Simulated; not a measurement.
Fl I, configuration [Rn] 5f14 6d8 7s2 7p4 (a chosen configuration; the ground configuration is not known). Calculated with a radial shooting solver on a logarithmic mesh with Libxc functionals: Dirac Kohn-Sham, exchange-only LDA, spin-unpolarised, spherical densities, point nucleus; open shells fill j = l - 1/2 first.

Normalised radial functions P(r) = r R(r) (large component), r in bohr:

| r | 5f7/2 | 7p3/2 |
|---|---|---|
| 0.001903 | 0.0000 | 0.0030 |
| 0.002233 | 0.0000 | 0.0039 |
| 0.002621 | 0.0000 | 0.0051 |
| 0.0031 | 0.0000 | 0.0067 |
| 0.003638 | 0.0000 | 0.0087 |
| 0.00427 | 0.0000 | 0.0112 |
| 0.005051 | 0.0000 | 0.0145 |
| 0.005927 | 0.0001 | 0.0184 |
| 0.006956 | 0.0001 | 0.0231 |
| 0.008162 | 0.0003 | 0.0287 |
| 0.009656 | 0.0005 | 0.0354 |
| 0.01133 | 0.0009 | 0.0425 |
| 0.0133 | 0.0016 | 0.0500 |
| 0.01573 | 0.0028 | 0.0576 |
| 0.01846 | 0.0049 | 0.0636 |
| 0.02166 | 0.0085 | 0.0671 |
| 0.02562 | 0.0148 | 0.0665 |
| 0.03007 | 0.0247 | 0.0599 |
| 0.03529 | 0.0405 | 0.0460 |
| 0.04141 | 0.0650 | 0.0242 |
| 0.04899 | 0.1041 | -0.0062 |
| 0.05749 | 0.1582 | -0.0389 |
| 0.06746 | 0.2326 | -0.0689 |
| 0.0798 | 0.3346 | -0.0883 |
| 0.09365 | 0.4520 | -0.0862 |
| 0.1099 | 0.5790 | -0.0584 |
| 0.13 | 0.7014 | -0.0041 |
| 0.1526 | 0.7762 | 0.0581 |
| 0.179 | 0.7734 | 0.1082 |
| 0.2101 | 0.6594 | 0.1218 |
| 0.2485 | 0.4010 | 0.0809 |
| 0.2916 | 0.0346 | -0.0035 |
| 0.3422 | -0.4013 | -0.1005 |
| 0.4049 | -0.8488 | -0.1663 |
| 0.4751 | -1.1761 | -0.1559 |
| 0.5575 | -1.3425 | -0.0670 |
| 0.6595 | -1.3258 | 0.0768 |
| 0.774 | -1.1598 | 0.2040 |
| 0.9083 | -0.9093 | 0.2668 |
| 1.066 | -0.6406 | 0.2349 |
| 1.261 | -0.3944 | 0.1043 |
| 1.48 | -0.2210 | -0.0786 |
| 1.736 | -0.1095 | -0.2727 |
| 2.054 | -0.0453 | -0.4435 |
| 2.41 | -0.0167 | -0.5477 |
| 2.829 | -0.0052 | -0.5863 |
| 3.346 | -0.0012 | -0.5631 |
| 3.927 | -0.0002 | -0.4957 |
| 4.608 | 0.0000 | -0.4028 |
| 5.407 | 0.0000 | -0.3020 |
| 6.397 | 0.0000 | -0.2036 |
| 7.507 | 0.0000 | -0.1270 |
| 8.809 | 0.0000 | -0.0713 |
| 10.42 | 0.0000 | -0.0343 |
| 12.23 | 0.0000 | -0.0149 |

5f7/2: eigenvalue -98.924 eV, 1 radial node at r = 0.296 bohr, <r> = 0.683 bohr, 90 % of the charge inside 1.02 bohr. 7p3/2: eigenvalue -2.877 eV, 5 radial nodes at r = 0.0475, 0.131, 0.290, 0.605, 1.39 bohr, <r> = 3.63 bohr, 90 % of the charge inside 5.53 bohr.

Cost: the calculation behind this took 0.27 s (wall time) on one thread (processor not recorded).
